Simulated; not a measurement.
Fm0.5+, 99.5 electrons, occupied as [Rn] 5f11.5 7s1 7p1 (fractional occupations, a model configuration).

Calculated with a radial shooting solver on a logarithmic mesh with Libxc functionals: scalar-relativistic Kohn-Sham, PBE, spin-unpolarised, spherical densities, finite nucleus; Fermi nuclear charge, rms radius 5.89 fm (estimated from 0.836 A^(1/3) + 0.57 fm).

Energy parts (eV):
| part | energy |
|---|---|
| total | -944029.10 |
| kinetic | 1153397.94 |
| electron-nucleus | -2428994.91 |
| Hartree | 346536.03 |
| exchange-correlation | -14968.16 |

Orbitals (lengths in bohr, moments of r in powers of bohr; <r^-3> diverges for s and p1/2):
| orbital | occ. | eigenvalue (eV) | <r^-3> |
|---|---|---|---|
| 1s | 2 | -142567.5 | - |
| 2s | 2 | -27556.35 | - |
| 2p | 6 | -22154.34 | 68330 |
| 3s | 2 | -7143.648 | - |
| 3p | 6 | -5672.078 | 17130 |
| 3d | 10 | -4555.032 | 1750 |
| 4s | 2 | -1910.094 | - |
| 4p | 6 | -1431.030 | 4707 |
| 4d | 10 | -1005.409 | 445.5 |
| 4f | 14 | -574.9781 | 102.8 |
| 5s | 2 | -444.2296 | - |
| 5p | 6 | -290.6007 | 1215 |
| 5d | 10 | -144.8922 | 96.64 |
| 5f | 11.5 | -12.8982 | 11.65 |
| 6s | 2 | -67.5254 | - |
| 6p | 6 | -32.1135 | 181.4 |
| 7s | 1 | -8.4221 | - |
| 7p | 1 | -3.9860 | 13.09 |

The highest occupied level is 7p at -3.986 eV. Summed over all electrons, <r^2> = 92.51 bohr^2, which gives a Langevin (diamagnetic) susceptibility term of -73.3 x 10^-6 cm^3/mol.

The calculation behind this needed 0.16 s on one thread (processor not recorded).
